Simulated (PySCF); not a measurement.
Magnetic shielding above rings: a mixed set.

Definitions: NICS(0) = −σiso at the ring centroid; NICS(1) = −σiso and NICS(1)zz = −σzz at ±1 Å along the ring normal z. Level: GIAO PBE0/pcSseg-1 (PySCF, non-relativistic, gas phase) on the GFN2-xTB geometries, one conformer each. Atom numbers follow the mapped SMILES.

Task: Order these rings by mean NICS(1)zz, lowest (most negative) first (ppm).
A. ring C3–C4–C5–N6–C7–C8 in `[CH3:1][PH:2][c:3]1[cH:4][cH:5][n:6][cH:7][cH:8]1`
B. ring C3–O4–Si5–Si6–O7–C8 in `[CH2:1]=[CH:2][C@H:3]1[O:4][SiH2:5][SiH2:6][O:7][C:8]1=[O:9]`
C. ring Si3–C8–C9 in `[CH3:1][S:2][Si:3]1(/[CH:4]=[CH:5]/[C:6]#[N:7])[CH2:8][CH2:9]1`
D. ring C7–C8–C9 in `[F:1][C:2]1=[CH:3][CH2:4][CH2:5][P:6]1[CH:7]1[CH2:8][CH2:9]1`
E. ring C2–C3–P5 in `[CH3:1][C:2]1=[C:3]([CH3:4])[P:5]1[CH2:6][C:7]#[N:8]`
F. ring C3–C4–P5–C6–C7–N8 in `[CH3:1][CH2:2][c:3]1[cH:4][p:5][cH:6][cH:7][n:8]1`
G. ring C5–C10–C11 in `[F:1][CH:2]([F:3])[O:4][C@@:5]1([C:6]([F:7])([F:8])[F:9])[CH2:10][C@H:11]1[Cl:12]`

Result: A (-26.9), F (-25.4), D (-22.9), E (-20.5), G (-18.4), C (-12.4), B (2.5).

| SMILES | ring | NICS(0) | NICS(1) | NICS(1)zz | HOMA | rms pucker (Å) | ring atoms with four or more neighbours |
| --- | --- | --- | --- | --- | --- | --- | --- |
| CPc1ccncc1 | 6-membered ring with N; formal bonds all aromatic | -6.7 | -10.8 | -26.9 | 0.99 | 0.01 | 0 |
| CCc1cpccn1 | 6-membered ring with N and P; formal bonds all aromatic | -6.0 | -10.3 | -25.4 | 0.94 | 0.00 | 0 |
| FC1=CCCP1C1CC1 | 3-membered carbocycle; formal bonds all single | -44.1 | -8.7 | -22.9 | – | 0.00 | 3 |
| CC1=C(C)P1CC#N | 3-membered ring with P; formal bonds 1 double, 2 single | -29.0 | -9.9 | -20.5 | -1.06 | 0.00 | 0 |
| FC(F)O[C@@]1(C(F)(F)F)C[C@H]1Cl | 3-membered carbocycle; formal bonds all single | -38.6 | -8.3 | -18.4 | – | 0.00 | 3 |
| CS[Si]1(/C=C/C#N)CC1 | 3-membered ring with Si; formal bonds all single | -22.4 | -6.2 | -12.4 | – | 0.00 | 3 |
| C=C[C@H]1O[SiH2][SiH2]OC1=O | 6-membered ring with 2 O and 2 Si; formal bonds all single | -0.7 | -1.1 | 2.5 | – | 0.22 | 3 |

NICS(0) gives another order. The isotropic NICS(1) gives another order. HOMA uses Krygowski's 1993 parameters; it is left out where a ring has a four-coordinate atom, a triple bond, no multiple bond or a kind of bond without parameters. NICS(1) and NICS(1)zz are means over the two faces.

Time and hardware: 7 timed runs behind this (PBE0/pcSseg-1 NMR shielding; inputs of 16 to 19 atoms) needed 26 s to 2.5 min of wall time each (median 65 s), on one thread of various Arm Neoverse and Intel Xeon processors (where recorded). Some hosts were shared with other jobs, which can slow a run.
